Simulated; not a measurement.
Reactions of C₂H₆N₂O (`NC(N)=CO`).

Gas-phase electronic energies from the program, PBE0-D4/def2-TZVP geometries. CCSD(T)/CBS adds triple-zeta CCSD(T) − MP2 to the extrapolated MP2 energy (def2 sets, frozen cores). This one scheme is used for every species, atoms too. Double bonds are as drawn, so ΔE can hold a change between cis and trans. DFT in def2-TZVPP. B3LYP here is the variant with VWN-RPA as its local correlation; programs differ in this. No spin–orbit coupling; open shells (•) take unrestricted orbitals. Spin–orbit coupling would lower the free atoms: a little for C, O. One conformer a species, not always the lowest.

| reaction | B3LYP-D4 (kcal/mol) | CCSD/CBS(def2) (kcal/mol) | PBE-D4 (kcal/mol) | MP2/CBS(def2) (kcal/mol) |
| --- | --- | --- | --- | --- |
| `NC(N)=CO` + H–F → `N/C(F)=C\O` + NH₃ | 0.7 | 3.1 | 0.5 | 5.5 |
| `NC(N)=CO` + HCl → `N/C(Cl)=C\O` + NH₃ | -2.4 | -1.7 | -3.7 | -3.4 |
| `NC(N)=CO` + SiH₄ → `NC(N)=C[SiH3]` + H₂O | -25.6 | -27.1 | -25.8 | -30.2 |
| `NC(N)=CO` → 2 C• + 6 H• + 2 N• + O• | 1013.5 | 988.1 | 1047.1 | 1028.4 |
| `NC(N)=CO` + H₂ → `C=C(N)N` + H₂O | -26.9 | -29.8 | -25.5 | -29.6 |

Q: Give the CCSD(T)/CBS values in the same order. (Best estimate.)

A: the program gave: 3.2, -2.5, -27.5, 1007.4, -28.8 kcal/mol.

Largest T1 diagnostic: 0.012, for `NC(N)=C[SiH3]`.

Wall times of runs on species here (2 to 13 atoms): PBE0-D4/def2-TZVPP single point (11 runs), 0.05 to 4.3 s each on 2 to 4 threads; PBE0-D4/def2-TZVP vibrational analysis (9 runs), 0.15 s to 3.1 min each on 2 threads. They ran on various AMD EPYC, Arm Neoverse and Intel Xeon processors (where recorded). Some hosts were shared, so the times are rough. The program was a development build.
